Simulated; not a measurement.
Species: SnF₃, net charge 1, singlet state. SMILES: [F][Sn+]([F])[F]
Geometry from a B3LYP-D3(BJ)/def2-TZVP optimisation:
```
Sn
F 1 1.8515
F 1 1.8515 2 120.00
F 1 1.8515 2 120.00 3 180.00
```
Charge +1, spin multiplicity 1.

Quantity: vertical electron affinity (to the doublet state of charge +0; a negative value means that the extra electron is unbound and the number depends on the basis; each state is the SCF solution reached for its spin), in eV. Correlated levels leave the core frozen; radicals and triplets are spin-unrestricted; no spin-orbit term is included. The frozen core is the preceding noble-gas configuration, with the filled d and f shells of earlier blocks. Past Kr the def2 sets carry scalar-relativistic core potentials. Anions need diffuse functions: plain sets have none, and the def2-D sets add few, on some elements no p functions. CBS(X,Y): correlation extrapolated as X^-3; Hartree-Fock from the larger set.

```
level                                program  vertical electron affinity (eV)
-----------------------------------  -------  -------------------------------
HF/def2-SVPD                         unnamed                             8.44
HF/def2-TZVPPD                       unnamed                             8.31
HF/def2-QZVPPD                       unnamed                             8.28
SVWN5/def2-TZVPD                     unnamed                             9.41
PBE/def2-TZVPD                       unnamed                             9.06
B3LYP/def2-TZVPD                     unnamed                             9.29
PBE0/def2-TZVPD                      unnamed                             9.13
BHLYP/def2-TZVPD                     unnamed                             9.19
CAM-B3LYP/def2-TZVPD                 unnamed                             9.32
wB97M-V/def2-TZVPD                   unnamed                             9.03
wB97X-V/def2-TZVPD                   unnamed                             9.00
wB97X/def2-TZVPD                     unnamed                             9.06
B2PLYP/def2-TZVPD                    unnamed                             8.93
MP2/def2-SVPD                        unnamed                             8.46
RI-MP2/def2-TZVPPD                   unnamed                             8.45
RI-MP2/def2-QZVPPD                   unnamed                             8.47
RI-MP2/CBS(def2-TZVPPD,def2-QZVPPD)  unnamed                             8.51
SCS-MP2/def2-SVPD                    unnamed                             8.39
CCSD/def2-SVPD                       unnamed                             8.58
CCSD(T)/def2-SVPD                    unnamed                             8.57
```
